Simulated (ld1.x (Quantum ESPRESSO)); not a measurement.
# Building the PAW potential for Sb (Z = 51) (LDA (PZ), scalar-relativistic).

ld1.x (Quantum ESPRESSO) 7.5 was run on this input:

```
&input
   title='Sb', zed=51., rel=1, dft='PZ', iswitch=3,
   config='[Kr] 4d10 5s2 5p3 5d-2',
   nld=3, rlderiv=1.95, eminld=-3.0, emaxld=5.0, deld=0.02
 /
 &inputp
   pseudotype=3, lpaw=.true., tm=.true., lloc=-2, rcloc=1.25,
   nlcc=.true., new_core_ps=.true., rcore=0.45,
   which_augfun='PSQ', rmatch_augfun_nc=.true.,
   file_pseudopw='Sb.UPF', file_wfcaegen='ae.wfc', file_wfcncgen='nc.wfc', file_beta='beta', file_chi='chi', file_wfcusgen='us.wfc'
 /
5
5S  1  0   2.00   0.00  1.35  1.80  0.0
5S  1  0   0.00   3.65  1.35  1.80  0.0
5P  2  1   3.00   0.00  0.65  0.85  0.0
5P  2  1   0.00   0.50  0.65  0.85  0.0
5D  3  2  -2.00   0.15  1.05  1.40  0.0
 &test
   configts(1)='5s2 5p3'
 /
```

Command:

```bash
ld1.x < Sb.in > Sb.out
```

The program printed (shortened: banner, matrices, multipoles, cross overlaps and the repeated all-electron block are left out):

```
[... start of the log left out ...]
     s(4D/4D) =  1.000000  <r> =   1.0318  <r2> =    1.2597  r(max) =   0.8442
     s(5S/5S) =  1.000000  <r> =   2.2156  <r2> =    5.5952  r(max) =   1.8789
     s(5P/5P) =  1.000000  <r> =   2.9038  <r2> =    9.8247  r(max) =   2.3237

     ------------------------ End of All-electron run ------------------------

     --------------------- Generating PAW atomic setup --------------------

      Generating local potential from pseudized AE potential:
      Matching radius rcloc =   1.2500
      Enforcing V''(0)=0 (lloc=-2)

      Local pseudo, rcloc= 1.244 Estimated cut-off energy=    20.56 Ry

      Computing core charge for nlcc:

       r > 0.45 : true rho core
      Core charge pseudized with two Bessel functions
      Integrated core pseudo-charge :  38.11
      Wfc-us  5S rcutus= 1.810  Estimated cut-off energy=    13.31 Ry
      Wfc-us  5S rcutus= 1.810  Estimated cut-off energy=    21.22 Ry
      Wfc-us  5P rcutus= 0.855  Estimated cut-off energy=   122.06 Ry
      Wfc-us  5P rcutus= 0.855  Estimated cut-off energy=   124.57 Ry
      Wfc-us  5D rcutus= 1.409  Estimated cut-off energy=    89.64 Ry

     Required augmentation: PSQ   radius:    1.800000

     Q pseudized with Bessel functions
     Expected ecutrho=    1027.3641 due to l1=  1   l2=  2

 %%%%%%%%%%%%%%%%%%%%%%%%%%%%%%%%%%%%%%%%%%%%%%%%%%%%%%%%%%%%%%%%%%%%%%%%%%%%%%
     Error in routine new_paw_hamiltonian (1):
     negative rho
 %%%%%%%%%%%%%%%%%%%%%%%%%%%%%%%%%%%%%%%%%%%%%%%%%%%%%%%%%%%%%%%%%%%%%%%%%%%%%%

     stopping ...
```

The run stopped because the spherical valence density built from the smooth waves and the augmentation charge turned negative at some radius.

The run took about 0.65 s on one core of a shared server CPU.
